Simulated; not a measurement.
Hg2+, configuration [Xe] 4f14 5d10 (the NIST ground configuration). Method: Dirac Kohn-Sham, PBE, spin-unpolarised, spherical densities, finite nucleus; Fermi nuclear charge, rms radius 5.4648 fm; computed with a radial shooting solver on a logarithmic mesh with Libxc functionals.

Normalised radial functions P(r) = r R(r) (large component), r in bohr:

| r | 4f5/2 | 5p1/2 |
|---|---|---|
| 0.002604 | 0.0000 | 0.0286 |
| 0.004011 | 0.0000 | 0.0473 |
| 0.006129 | 0.0000 | 0.0784 |
| 0.009365 | 0.0001 | 0.1286 |
| 0.01443 | 0.0006 | 0.2027 |
| 0.02204 | 0.0028 | 0.2834 |
| 0.03395 | 0.0118 | 0.3123 |
| 0.05189 | 0.0449 | 0.1751 |
| 0.07992 | 0.1530 | -0.1829 |
| 0.1221 | 0.4216 | -0.4455 |
| 0.1866 | 0.9000 | -0.0701 |
| 0.2874 | 1.3893 | 0.6143 |
| 0.4392 | 1.4236 | 0.2189 |
| 0.6766 | 0.9200 | -0.9405 |
| 1.034 | 0.3578 | -1.1010 |
| 1.592 | 0.0710 | -0.4447 |
| 2.433 | 0.0062 | -0.0687 |
| 3.718 | 0.0002 | -0.0030 |

4f5/2: eigenvalue -117.10 eV, 0 radial nodes, <r> = 0.479 bohr, 90 % of the charge inside 0.767 bohr. 5p1/2: eigenvalue -99.095 eV, 3 radial nodes at r = 0.0656, 0.194, 0.477 bohr, <r> = 0.972 bohr, 90 % of the charge inside 1.41 bohr.

The calculation behind this took 2.7 s of wall time on one thread (processor not recorded).
